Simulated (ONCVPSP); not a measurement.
## Pseudopotential generation for germanium (Ge): ONCV, PBE, fully relativistic.

ONCVPSP 4.0.1 was run on this input:

```
# ATOM AND REFERENCE CONFIGURATION
# atsym  z   nc   nv     iexc    psfile
  Ge 32.00    6    2        4      upf
#
#   n    l    f
    1    0    2.00
    2    0    2.00
    2    1    6.00
    3    0    2.00
    3    1    6.00
    3    2   10.00
    4    0    1.75
    4    1    2.25
#
# PSEUDOPOTENTIAL AND OPTIMIZATION
# lmax
    2
#
#   l,   rc,      ep,       ncon, nbas, qcut
    0    1.60    0.00    3    6    4.70
    1    1.85    0.00    4    8    5.10
    2    2.00    0.46    3    7    4.50
#
# LOCAL POTENTIAL
# lloc, lpopt,  rc(5),   dvloc0
    4    5    1.15    0.00
#
# VANDERBILT-KLEINMAN-BYLANDER PROJECTORs
# l, nproj, debl
    0    1    2.50
    1    3    3.50
    2    2    4.00
#
# MODEL CORE CHARGE
# icmod, fcfact, rcfact
    3    6.00    1.00
#
# LOG DERIVATIVE ANALYSIS
# epsh1, epsh2, depsh
   -2.00    5.00    0.02
#
# OUTPUT GRID
# rlmax, drl
    6.00    0.01
#
# TEST CONFIGURATIONS
# ncnf
    4
# nvcnf
#   n    l    f
    2
    4    0    2.00
    4    1    2.00
#
    2
    4    0    2.00
    4    1    1.00
#
    2
    4    0    2.00
    4    1    0.00
#
    2
    4    0    0.00
    4    1    4.00
#
```

Command:

```bash
oncvpspr.x < Ge.dat > Ge.out
```

Output (shortened: citation, most of the input echo, consistency checks and plot data are left out):

```
ONCVPSP  (Optimized Norm-Conservinng Vanderbilt PSeudopotential)
relativistic version 4.0.1

#   n    l    f        energy (Ha)
    1    0    2.00    -4.0271221D+02
    2    0    2.00    -5.0408319D+01
    2    1    6.00    -4.3666530D+01    -4.4837840D+01
    3    0    2.00    -6.2068047D+00
    3    1    6.00    -4.2133866D+00    -4.3705346D+00
    3    2   10.00    -1.0847032D+00    -1.1062094D+00
    4    0    1.75    -4.4021533D-01
    4    1    2.25    -1.4744592D-01    -1.5448006D-01

Reference configufation results
  iterations    25
  all-electron total energy (Ha)   -2.09886030D+03

Begin loop to  construct optimized pseudo wave functions
and semi-local pseudopoentials for all angular momenta

Calculating optimized projector #   1

 for l=   0

    Fraction of norm inside rc  0.279812
    Optimizing pswf for qcut=   4.70 a_B^-1,  ecut=  11.04 Ha
    Residual kinetic energy error=  1.20D-04 Ha

    Energy error per electron        Cutoff
         Ha          eV             Ha
         0.01000     0.27211        6.23
         0.00100     0.02721        8.85
         0.00010     0.00272       11.83
         0.00001     0.00027       29.88

   Wellstate for l =  1  n =  6 kap= -2
     eigenvalue =   3.3526
     asymptotic potential =   3.8526
     half-point radius =  3.2699

   Wellstate for l =  1  n =  7 kap= -2
     eigenvalue =   6.8526
     asymptotic potential =   7.3526
     half-point radius =  3.0686

Calculating optimized projector #   1

 for l=   1

    Fraction of norm inside rc  0.195676
    Optimizing pswf for qcut=   5.11 a_B^-1,  ecut=  13.06 Ha
    Residual kinetic energy error=  8.37D-06 Ha

    Energy error per electron        Cutoff
         Ha          eV             Ha
         0.01000     0.27211        1.91
         0.00100     0.02721        7.37
         0.00010     0.00272       10.49
         0.00001     0.00027       13.21

Calculating optimized projector #   2

 for l=   1

    Fraction of norm inside rc  0.126759
    Optimizing pswf for qcut=   5.11 a_B^-1,  ecut=  13.06 Ha
    Residual kinetic energy error=  3.45D-04 Ha

    Energy error per electron        Cutoff
         Ha          eV             Ha
         0.01000     0.27211        9.64
         0.00100     0.02721       11.88
         0.00010     0.00272       51.28
         0.00001     0.00027       80.43

Calculating optimized projector #   3

 for l=   1

    Fraction of norm inside rc  0.125047
    Optimizing pswf for qcut=   5.11 a_B^-1,  ecut=  13.06 Ha
    Residual kinetic energy error=  3.89D-02 Ha

    Energy error per electron        Cutoff
         Ha          eV             Ha
         0.01000     0.27211       21.53
         0.00100     0.02721       88.43
         0.00010     0.00272      103.33
         0.00001     0.00027      129.05

   Wellstate for l =  1  n =  6 kap=  1
     eigenvalue =   3.3455

   Wellstate for l =  1  n =  7 kap=  1
     eigenvalue =   6.8401

Calculating optimized projector #   1

 for l=   1

    Fraction of norm inside rc  0.208582
    Optimizing pswf for qcut=   5.11 a_B^-1,  ecut=  13.06 Ha
    Residual kinetic energy error=  1.35D-05 Ha

    Energy error per electron        Cutoff
         Ha          eV             Ha
         0.01000     0.27211        2.06
         0.00100     0.02721        7.66
         0.00010     0.00272       10.79
         0.00001     0.00027       14.22

Calculating optimized projector #   2

 for l=   1

    Fraction of norm inside rc  0.128022
    Optimizing pswf for qcut=   5.11 a_B^-1,  ecut=  13.06 Ha
    Residual kinetic energy error=  3.12D-04 Ha

    Energy error per electron        Cutoff
         Ha          eV             Ha
         0.01000     0.27211        9.77
         0.00100     0.02721       11.96
         0.00010     0.00272       30.11
         0.00001     0.00027       77.52

Calculating optimized projector #   3

 for l=   1

    Fraction of norm inside rc  0.127978
    Optimizing pswf for qcut=   5.11 a_B^-1,  ecut=  13.06 Ha
    Residual kinetic energy error=  3.88D-02 Ha

    Energy error per electron        Cutoff
         Ha          eV             Ha
         0.01000     0.27211       19.18
         0.00100     0.02721       84.47
         0.00010     0.00272      101.88
         0.00001     0.00027      124.92

   Wellstate for l =  2  n =  4 kap= -3
     eigenvalue =   0.4600
     asymptotic potential =   0.9600
     half-point radius =  3.6001

   Wellstate for l =  2  n =  6 kap= -3
     eigenvalue =   4.4600
     asymptotic potential =   4.9600
     half-point radius =  3.1747

Calculating optimized projector #   1

 for l=   2

    Fraction of norm inside rc  0.184685
    Optimizing pswf for qcut=   4.50 a_B^-1,  ecut=  10.12 Ha
    Residual kinetic energy error=  7.47D-04 Ha

    Energy error per electron        Cutoff
         Ha          eV             Ha
         0.01000     0.27211        3.44
         0.00100     0.02721        9.48
         0.00010     0.00272       45.57
         0.00001     0.00027       86.35

Calculating optimized projector #   2

 for l=   2

    Fraction of norm inside rc  0.180475
    Optimizing pswf for qcut=   4.50 a_B^-1,  ecut=  10.12 Ha
    Residual kinetic energy error=  2.33D-02 Ha

    Energy error per electron        Cutoff
         Ha          eV             Ha
         0.01000     0.27211       25.82
         0.00100     0.02721       65.89

   Wellstate for l =  2  n =  4 kap=  2
     eigenvalue =   0.4600

   Wellstate for l =  2  n =  6 kap=  2
     eigenvalue =   4.4582

Calculating optimized projector #   1

 for l=   2

    Fraction of norm inside rc  0.186018
    Optimizing pswf for qcut=   4.50 a_B^-1,  ecut=  10.12 Ha
    Residual kinetic energy error=  6.88D-04 Ha

    Energy error per electron        Cutoff
         Ha          eV             Ha
         0.01000     0.27211        3.38
         0.00100     0.02721        9.31
         0.00010     0.00272       45.00
         0.00001     0.00027       84.94

Calculating optimized projector #   2

 for l=   2

    Fraction of norm inside rc  0.181169
    Optimizing pswf for qcut=   4.50 a_B^-1,  ecut=  10.12 Ha
    Residual kinetic energy error=  2.11D-02 Ha

    Energy error per electron        Cutoff
         Ha          eV             Ha
         0.01000     0.27211       24.50
         0.00100     0.02721       65.19

Construct Vanderbilt / Kleinmman-Bylander projectors

B matrix Hermiticity error, ll=  1  kap= -2
   1   2   -1.6345D-04
   1   3    1.9437D-04
   2   3    2.3691D-04

  Orthonormal projector coefficients  1.2488E+01  4.4052E+00  5.8216E-01

B matrix Hermiticity error, ll=  1  kap=  1
   1   2   -1.6736D-04
   1   3    1.9746D-04
   2   3    2.4117D-04

  Orthonormal projector coefficients  1.0949E+01  3.8351E+00  5.3547E-01

B matrix Hermiticity error, ll=  2  kap= -3
   1   2   -1.9239D-04

  Orthonormal projector coefficients  4.1069E+00  9.1556E-01

B matrix Hermiticity error, ll=  2  kap=  2
   1   2   -1.9214D-04

  Orthonormal projector coefficients  3.9897E+00  8.8941E-01

 Orthonormal scalar projector coefficients, l =  1
  1.1937E+01  4.2367E+00  5.7155E-01  1.0141E-02  1.4396E-03  5.1827E-06

 Orthonormal spin-orbit projector coefficients, l =  1
  1.5982E+00 -2.7195E-01  1.2074E-01 -3.7571E-02  2.8020E-02 -3.1672E-04

 Orthonormal scalar projector coefficients, l =  2
  4.0594E+00  9.0543E-01  2.5640E-04  3.2136E-05

 Orthonormal spin-orbit projector coefficients, l =  2
  6.9986E-02 -1.8176E-02  7.0610E-03 -1.4986E-03

Model core correction analysis
  based on d2Exc/dn_idn_j

d2excae - all-electron derivatives

   -2.786512D-02   -2.053262D-02
   -2.053270D-02   -2.091124D-02

d2excps - pseudofunction derivatives with no core correction

   -4.258512D-02   -2.859582D-02
   -2.859980D-02   -2.757234D-02

rms 2nd derivative error    9.888653E-03

rmatch, rhocmatch    1.5203    0.6834

Teter function model core charge with specified parameters

d2excps - pseudofunction derivatives with core correction

   -3.988225D-02   -2.787605D-02
   -2.787938D-02   -2.758813D-02

rms 2nd derivative error    8.615276E-03

Pseudoatom total energy   -3.718812

Diagnostic tests using Vanderbilt-Kleinman-Bylander pseudopotentials
  relativistic with J = L +/- 1/2 projectors

   l  kap   rcore       rmatch      e in        delta e    norm test   slope test

   0  -1   1.6044450   1.6531594  -0.4402153  -0.0000001   1.0000027   0.9999355

   1  -2   1.8521509   1.9083862  -0.1474459  -0.0000005   1.0000222   1.0000086
   1   1   1.8521509   1.9083862  -0.1544801   0.0000038   1.0000292   1.0000310
   1  -2   1.8521509   1.9083862   3.3525541   0.0000210   1.0002590   1.0002590
   1   1   1.8521509   1.9083862   3.3400804   0.0000241   1.0002570   1.0002570
   1  -2   1.8521509   1.9083862   6.8525541   0.0001914   1.0003720   1.0003720
   1   1   1.8521509   1.9083862   6.8394215   0.0001867   1.0003747   1.0003747

   2  -3   2.0019357   2.0627188   0.4600000  -0.0003482   0.9998755   0.9998755
   2   2   2.0019357   2.0627188   0.4581623  -0.0003307   0.9998858   0.9998858
   2  -3   2.0019357   2.0627188   4.4600000  -0.0011489   1.0004833   1.0004833
   2   2   2.0019357   2.0627188   4.4566157  -0.0010941   1.0004677   1.0004677

Diagnostic tests using Vanderbilt-Kleinman-Bylander pseudopotentials
  relativistic with scalar and spin-orbit non-local projectors

   l  kap   rcore       rmatch      e in        delta e    norm test   slope test

   0  -1   1.6044450   1.6531594  -0.4402153  -0.0000001   1.0000027   0.9999355

   1  -2   1.8521509   1.9083862  -0.1474459  -0.0002218   0.9993763   1.0035925
   1   1   1.8521509   1.9083862  -0.1544801  -0.0002289   0.9994069   1.0042625
   1  -2   1.8521509   1.9083862   3.3525541  -0.0000170   1.0003371   1.0003371
   1   1   1.8521509   1.9083862   3.3400804  -0.0000328   1.0003575   1.0003575
   1  -2   1.8521509   1.9083862   6.8525541  -0.0010363   1.0003668   1.0003668
   1   1   1.8521509   1.9083862   6.8394215  -0.0011425   1.0003850   1.0003850

   2  -3   2.0019357   2.0627188   0.4600000  -0.0004025   0.9998792   0.9998792
   2   2   2.0019357   2.0627188   0.4581623  -0.0003852   0.9998896   0.9998896
   2  -3   2.0019357   2.0627188   4.4600000  -0.0011599   1.0004864   1.0004864
   2   2   2.0019357   2.0627188   4.4566157  -0.0011050   1.0004707   1.0004707

Ghost test for J = L + 1/2

 Testing for bound ghosts
   n   l    E NL Schr. Eq   E Basis Diag.   E Cutoff

       0                       -1.250943     29.20  WARNING - GHOST(-)
   1   0       -0.440215       -0.429673     29.20

   2   1       -0.147446       -0.125854    114.55

 Testing for highly-localized positive-energy ghosts
       l    <radius>/rc     E Basis Diag.   E Cutoff

       1        0.795612       10.452905    114.55  WARNING - GHOST(+)

Ghost test for J = L - 1/2

 Testing for bound ghosts
   n   l    E NL Schr. Eq   E Basis Diag.   E Cutoff

       0                       -1.250943     29.20  WARNING - GHOST(-)
   1   0       -0.440215       -0.429673     29.20

   2   1       -0.154476       -0.134515    114.55

 Testing for highly-localized positive-energy ghosts
       l    <radius>/rc     E Basis Diag.   E Cutoff

       1        0.738641       10.665075    114.55  WARNING - GHOST(+)

Test configuration 0

   n   l kap    f        eae           eps        diff
   1   0  -1  2.0000 -402.71220639
   2   0  -1  2.0000  -50.40831867
   2   1  -2  4.0000  -43.66652952
   2   1   1  2.0000  -44.83783974
   3   0  -1  2.0000   -6.20680472
   3   1  -2  4.0000   -4.21338657
   3   1   1  2.0000   -4.37053459
   3   2  -3  6.0000   -1.08470324
   3   2   2  4.0000   -1.10620944
   4   0  -1  1.7500   -0.44021533   -0.44021541   -8.39E-08
   4   1  -2  1.5000   -0.14744592   -0.14744647   -5.43E-07
   4   1   1  0.7500   -0.15448006   -0.15447628    3.78E-06

    Total energies and differences
      AE_ref= -2.09886030E+03  AE_tst= -2.09886030E+03  dif=  0.00E+00
      PS_ref= -3.71881217E+00  PS_tst= -3.71881217E+00  dif= -1.33E-14
      PSP excitation error=  1.33E-14

Test configuration 1

   n   l kap    f        eae           eps        diff
   1   0  -1  2.0000 -402.69500252
   2   0  -1  2.0000  -50.39184599
   2   1  -2  4.0000  -43.65005038
   2   1   1  2.0000  -44.82135545
   3   0  -1  2.0000   -6.18984873
   3   1  -2  4.0000   -4.19647487
   3   1   1  2.0000   -4.35362269
   3   2  -3  6.0000   -1.06824963
   3   2   2  4.0000   -1.08974208
   4   0  -1  2.0000   -0.43103540   -0.43099552    3.99E-05
   4   1  -2  1.3333   -0.14091851   -0.14084968    6.88E-05
   4   1   1  0.6667   -0.14778072   -0.14770638    7.43E-05

    Total energies and differences
      AE_ref= -2.09886030E+03  AE_tst= -2.09893258E+03  dif= -7.23E-02
      PS_ref= -3.71881217E+00  PS_tst= -3.79110065E+00  dif= -7.23E-02
      PSP excitation error=  4.56E-06

Test configuration 2

   n   l kap    f        eae           eps        diff
   1   0  -1  2.0000 -403.02989821
   2   0  -1  2.0000  -50.72401824
   2   1  -2  4.0000  -43.98255626
   2   1   1  2.0000  -45.15390566
   3   0  -1  2.0000   -6.52154486
   3   1  -2  4.0000   -4.52820192
   3   1   1  2.0000   -4.68534547
   3   2  -3  6.0000   -1.39927099
   3   2   2  4.0000   -1.42079367
   4   0  -1  2.0000   -0.72969703   -0.73013005   -4.33E-04
   4   1  -2  0.6667   -0.41020880   -0.41010103    1.08E-04
   4   1   1  0.3333   -0.41916275   -0.41907915    8.36E-05

    Total energies and differences
      AE_ref= -2.09886030E+03  AE_tst= -2.09865893E+03  dif=  2.01E-01
      PS_ref= -3.71881217E+00  PS_tst= -3.51753074E+00  dif=  2.01E-01
      PSP excitation error=  8.62E-05

Test configuration 3

psatom_r: WARNING lschvkbb convergence error n,l,kap,iter=   1   0  -1

ea(ii),et,emin,emax -7.759582E-01 -7.903312E-01 -7.903312E-01 -7.903312E-01

psatom_r: WARNING lschvkbb convergence error n,l,kap,iter=   1   0  -1

!
ea(ii),et,emin,emax -7.759582E-01 -8.535540E-01 -8.535540E-01 -8.535540E-01

psatom_r: WARNING lschvkbb convergence error n,l,kap,iter=   2   1  -2

!
ea(ii),et,emin,emax -4.628025E-01 -4.165223E-01 -4.165223E-01 -4.165223E-01
run_config_r: WARNING for fully non-local PS atom,
 WARNING no output for configuration 4

Test configuration 4

psatom_r: WARNING lschvkbb convergence error n,l,kap,iter=   1   0  -1

ea(ii),et,emin,emax -4.710305E-01 -4.731617E-01 -4.731617E-01 -4.731617E-01

psatom_r: WARNING lschvkbb convergence error n,l,kap,iter=   1   0  -1

ea(ii),et,emin,emax -4.710305E-01 -5.181336E-01 -5.181336E-01 -5.181336E-01

psatom_r: WARNING lschvkbb convergence error n,l,kap,iter=   2   1  -2

ea(ii),et,emin,emax -1.706269E-01 -1.535642E-01 -1.535642E-01 -1.535642E-01
run_config_r: WARNING for fully non-local PS atom,
 WARNING no output for configuration 5
```

Note: ghosts flagged at negative energy: s at -34.0 eV; GHOST(+) flagged for p3/2 at 284.4 eV, p1/2 at 290.2 eV. A true bound ghost makes a file unfit for plane-wave use.

The run took about 6.7 s on one core of a shared server CPU.
